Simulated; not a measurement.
The numbers below are computed, except where a source is named.
The table gives one normalised radial function P(r) = r R(r) of Pu2+ in [Xe] 4f14 5d10 5f6 6s1.75 6p6 7p0.25 (r in bohr). Level of theory: scalar-relativistic Kohn-Sham, LDA (Slater exchange, Perdew-Wang correlation), spin-unpolarised, spherical densities, finite nucleus; Fermi nuclear charge, rms radius 5.8948 fm (a radial shooting solver on a logarithmic mesh with Libxc functionals).

| r | P |
|---|---|
| 0.0006275 | 0.0028 |
| 0.0008711 | 0.0047 |
| 0.0012 | 0.0079 |
| 0.001652 | 0.0131 |
| 0.002293 | 0.0219 |
| 0.003158 | 0.0361 |
| 0.004349 | 0.0587 |
| 0.006037 | 0.0949 |
| 0.008314 | 0.1477 |
| 0.01145 | 0.2205 |
| 0.01589 | 0.3111 |
| 0.02189 | 0.3929 |
| 0.03014 | 0.4177 |
| 0.04185 | 0.3050 |
| 0.05763 | 0.0077 |
| 0.07936 | -0.3894 |
| 0.1102 | -0.5772 |
| 0.1517 | -0.2004 |
| 0.2089 | 0.5503 |
| 0.29 | 0.7839 |
| 0.3994 | -0.0715 |
| 0.5544 | -1.1951 |
| 0.7635 | -1.3500 |
| 1.052 | -0.7286 |
| 1.46 | -0.1946 |
| 2.01 | -0.0254 |
| 2.768 | -0.0013 |
| 3.843 | 0.0000 |
| 5.292 | 0.0000 |
| 7.288 | 0.0000 |
| 10.12 | 0.0000 |
| 13.93 | 0.0000 |

Which n and l does it have? It may be an empty orbital.

Answer. n = 5, l = 1: the number of nodes gives n - l - 1 = 3, the rise at small r (about r^(l+1), flatter next to the nucleus through relativity) gives l, and the extent must fit the shell. The curve is that of 5p. 5p: eigenvalue -238.00 eV, 3 radial nodes at r = 0.0580, 0.166, 0.392 bohr, <r> = 0.721 bohr, 90 % of the charge inside 1.03 bohr.

The calculation behind this took 0.18 s of wall time on one thread (processor not recorded).
